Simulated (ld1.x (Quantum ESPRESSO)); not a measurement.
LDA (PZ) TM dataset for einsteinium, fully relativistic all-electron reference.

Es (Z = 99), norm-conserving Troullier–Martins (Kleinman–Bylander form), made with ld1.x (Quantum ESPRESSO) 7.5 (LDA (PZ), fully relativistic). Core [Xe] 4f14, reference 5d10 5f11 6s2 6p6 6d0 7s2 7p0. Waves: 6p (bound): rc 1.70 bohr; 5d (bound): rc 0.80 bohr; 5f (bound): rc 0.95 bohr; 6s (bound): rc 2.15 bohr. Local part: the s channel. Core correction: Bessel-smoothed model core, default radius (core density twice the valence density).

Open shells are filled in proportion to 2j + 1 (rel_dist='average').

Occupied shells without a wave of their own: 7s. They enter only through the test configuration that unscreens the potential, and ld1.x also counts them in the model core charge.

All-electron outer shells of the reference configuration (LDA (PZ), scalar-relativistic, ld1.x):

| shell | level (eV) | outermost node (bohr) | outermost maximum (bohr) |
| --- | --- | --- | --- |
| 5s | -419.91 | 0.33 | 0.55 |
| 5p | -272.09 | 0.36 | 0.62 |
| 5d | -131.49 | 0.38 | 0.69 |
| 6s | -58.44 | 0.67 | 1.15 |
| 6p | -24.74 | 0.77 | 1.43 |
| 5f | -4.69 | 0.38 | 0.84 |
| 7s | -4.22 | 1.53 | 3.21 |
| 7p | -0.91 | 2.02 | 4.98 |
| 6d | -0.81 | 0.93 | 2.41 |

**Question.** Is a potential produced?

**Answer.** No. ld1.x (Quantum ESPRESSO) 7.5 stopped with "run_pseudo: Errors in PS-KS equation": the pseudo-atom solver did not find the valence states with the expected number of nodes, which is the usual sign of a ghost state. Before that it printed "Warning: n=3, l=2 expected 0 nodes, found 1".

Timing: the run behind this lasted 2 s of wall time on one thread (processor not recorded).
